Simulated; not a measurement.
Spin polarisation of the 5f7 shell in neutral curium. Start: [Rn] 5f(up 3.5, down 3.5) 6d(up 0.5, down 0.5) 7s2; electrons of 5f are moved from spin down to spin up, other shells keep equal spins. All-electron calculation, scalar-relativistic Kohn-Sham, r2SCAN, spin-polarised, spherical densities, finite nucleus; meta-GGA in the generalised Kohn-Sham scheme; Fermi nuclear charge, rms radius of each element as measured or else 0.836 A^(1/3) + 0.57 fm. Program: a radial shooting solver on a logarithmic mesh with Libxc functionals.

moment (Bohr magnetons) = 0: E - E(0) (eV) 0.000; e(5f up) (eV) -6.784; e(5f down) (eV) -6.784; 6d down minus up (eV) 0.000; 7s down minus up (eV) 0.000
moment (Bohr magnetons) = 1: E - E(0) (eV) -0.193; e(5f up) (eV) -7.158; e(5f down) (eV) -6.386; 6d down minus up (eV) 0.134; 7s down minus up (eV) 0.058
moment (Bohr magnetons) = 2: E - E(0) (eV) -0.773; e(5f up) (eV) -7.507; e(5f down) (eV) -5.961; 6d down minus up (eV) 0.268; 7s down minus up (eV) 0.116
moment (Bohr magnetons) = 3: E - E(0) (eV) -1.740; e(5f up) (eV) -7.831; e(5f down) (eV) -5.509; 6d down minus up (eV) 0.405; 7s down minus up (eV) 0.176
moment (Bohr magnetons) = 4: E - E(0) (eV) -3.096; e(5f up) (eV) -8.131; e(5f down) (eV) -5.028; 6d down minus up (eV) 0.545; 7s down minus up (eV) 0.237
moment (Bohr magnetons) = 5: E - E(0) (eV) -4.845; e(5f up) (eV) -8.405; e(5f down) (eV) -4.516; 6d down minus up (eV) 0.690; 7s down minus up (eV) 0.301
moment (Bohr magnetons) = 6: E - E(0) (eV) -6.989; e(5f up) (eV) -8.652; e(5f down) (eV) -3.970; 6d down minus up (eV) 0.840; 7s down minus up (eV) 0.368
moment (Bohr magnetons) = 7: E - E(0) (eV) -9.531; e(5f up) (eV) -8.869; e(5f down) (eV) -3.387; 6d down minus up (eV) 0.998; 7s down minus up (eV) 0.438

At moment 7 the spin-polarisation energy is -9.531 eV and the 5f exchange splitting 5.482 eV, that is 0.783 eV per Bohr magneton; E = -I m^2/4 would give I = 0.778 eV.

Time and hardware: 8 timed runs behind this needed 0.41 to 0.62 s of wall time each (median 0.54 s), on one thread (processor not recorded).
